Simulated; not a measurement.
# An elementary step

Start structure (HfSiN$_{2}$H$_{10}$O$_{4}$, singlet), relaxed at PBE0-D4/def2-TZVP:

| atom | x (Å) | y (Å) | z (Å) |
| --- | --- | --- | --- |
| Si1 | -1.0164 | 0.0675 | -1.3851 |
| N2 | -0.3964 | 0.5240 | -2.9993 |
| N3 | -1.3590 | -0.3902 | 0.5203 |
| H4 | 1.2163 | 0.5259 | -1.3735 |
| O5 | 0.5933 | 0.2582 | -0.6894 |
| Hf6 | 0.6987 | -0.1465 | 1.4498 |
| O7 | 0.0608 | 1.1533 | 2.7481 |
| O8 | 2.5913 | 0.2711 | 1.3000 |
| O9 | 0.7036 | -1.9674 | 2.1340 |
| H10 | -1.4142 | -1.3275 | -1.7490 |
| H11 | -1.9421 | 1.2315 | -1.2285 |
| H12 | -0.3745 | -0.1819 | -3.7192 |
| H13 | -0.7007 | 1.3994 | -3.3972 |
| H14 | -2.0469 | 0.2262 | 0.9401 |
| H15 | -1.7193 | -1.3328 | 0.6251 |
| H16 | 0.3824 | 1.7866 | 3.3839 |
| H17 | 3.4303 | 0.5144 | 0.9232 |
| H18 | 1.2927 | -2.6118 | 2.5167 |

The step: HfSiN₂H₁₀O₄ ([NH2][SiH2]1[NH2][Hf]([OH])([OH])([OH])[OH]1) → HfSiNH₇O₄ ([OH][Hf]1([OH])([OH])[NH2][SiH2][O]1) + NH₃; bonds formed: N2–H4; bonds broken: Si1–N2, H4–O5. Basis: def2-TZVPP and def2-QZVPP; cores frozen in the correlated methods. Core potentials replace the inner electrons of the atoms past krypton. Extrapolation: Hartree–Fock as exp(−7.88 √X), correlation as X^−2.97. Energies below are by CCSD(T) at an estimated basis limit (MP2 extrapolated from triple and quadruple zeta, plus CCSD(T) − MP2 in triple zeta).

Task: What are the electronic barrier and the energy of the step, from the start structure to the end structure? (Judge from chemistry; the value comes from the calculation.)

Result: By the calculation: Barrier 0.372 eV; step energy -0.736 eV (downhill); reverse barrier, their difference, 1.107 eV. Barrier and step energy count from the start structure, the reverse barrier from the end structure.

The saddle point: One imaginary mode of 1015i cm⁻¹.
| pair | start (Å) | saddle (Å) | end (Å) |
| --- | --- | --- | --- |
| N2–H4 | 2.29 | 1.41 | 1.01 |
| Si1–N2 | 1.79 | 1.93 | 2.33 |
| H4–O5 | 0.96 | 1.12 | 2.32 |

Zero-point energy (harmonic, PBE0-D4): ZPE is 3.375 eV at the start and 3.291 eV at the saddle, so the barrier goes from 0.372 to 0.287 eV.

No T1 diagnostic of these runs exceeds 0.016. The end structure is not quite a true minimum (one mode of 75i cm⁻¹).

The step is the kind of ligand exchange by which a precursor binds to a hydroxyl group, or is hydrolysed, in atomic layer deposition of oxides. Here a small cluster stands in for the surface site.

Labels in which every atom is bracketed show which atoms are joined, not bond orders.

For scale, one of the runs: CCSD(T)/def2-TZVPP, 424 basis functions, launched by `dft run in.yaml --threads 4 --pin off --events-out ev --progress --plain --max-ram 46080MiB --backend cuda --devices 0, --max-vram 37GiB`. Hardware: 4 CPU threads of an AMD EPYC 7R13 and a share of one NVIDIA H100, shared host. Wall time 56 s; peak host memory 0.89 GiB.
